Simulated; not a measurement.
Two structures of CH3BClF, singlet, reached by relaxing down either side of one saddle point (PBE0-D4/def2-TZVP). Energies are electronic, without zero-point energy. Basis: def2-TZVPP and def2-QZVPP; cores frozen in the correlated methods. Extrapolation: Hartree–Fock as exp(−7.88 √X), correlation as X^−2.97. First:

```json
{"atom": "B1", "x (Å)": "-0.3961", "y (Å)": "-0.6156", "z (Å)": "-0.3801"}
{"atom": "Cl2", "x (Å)": "-0.0311", "y (Å)": "-0.8831", "z (Å)": "-2.0817"}
{"atom": "C3", "x (Å)": "0.2803", "y (Å)": "0.5220", "z (Å)": "0.4321"}
{"atom": "H4", "x (Å)": "1.3541", "y (Å)": "0.3231", "z (Å)": "0.5144"}
{"atom": "F5", "x (Å)": "-1.2661", "y (Å)": "-1.4422", "z (Å)": "0.1676"}
{"atom": "H6", "x (Å)": "-0.1327", "y (Å)": "0.6174", "z (Å)": "1.4369"}
{"atom": "H7", "x (Å)": "0.1916", "y (Å)": "1.4785", "z (Å)": "-0.0891"}
```

Second:

```xyz
7
angstrom
B -1.0298 -0.4519 0.5359
Cl 1.6811 -0.6278 -1.9616
C -0.1317 0.5995 0.5913
H 0.9307 -0.2005 -0.9689
F -1.8260 -1.4416 0.4414
H 0.7067 0.5862 1.2781
H -0.3312 1.5362 0.0838
```

Which bonds change from the first to the second?

CH₃BClF ([CH3][B]([F])[Cl]) → CH₂BF ([CH2][B][F]) + HCl; bonds formed: Cl2–H4; bonds broken: B1–Cl2, C3–H4.

Give the saddle point's structure and its height above each. (Judge from chemistry; the value comes from the calculation.)

The calculation gives: 350.1 kJ/mol above the first and 34.6 kJ/mol above the second (CCSD(T) at an estimated basis limit (MP2 extrapolated from triple and quadruple zeta, plus CCSD(T) − MP2 in triple zeta)).
```xyz
7
angstrom
B -0.6232 -0.4868 0.0997
Cl 0.6271 -0.6933 -1.9072
C -0.0120 0.6736 0.6143
H 0.9935 -0.2495 -0.6496
F -1.2591 -1.6045 0.1589
H -0.0748 0.8710 1.6806
H 0.3483 1.4897 0.0032
```

No T1 diagnostic of these runs exceeds 0.013.

Labels in which every atom is bracketed show which atoms are joined, not bond orders.

For scale, one of the runs: CCSD(T)/def2-TZVPP, 177 basis functions, launched by `dft run in.yaml --threads 2 --pin off --events-out ev --progress --plain --max-ram 4352MiB`. The run took 47 s on 2 CPU threads of an Arm Neoverse V1 (shared host), with 1.7 GiB of host memory at its peak.
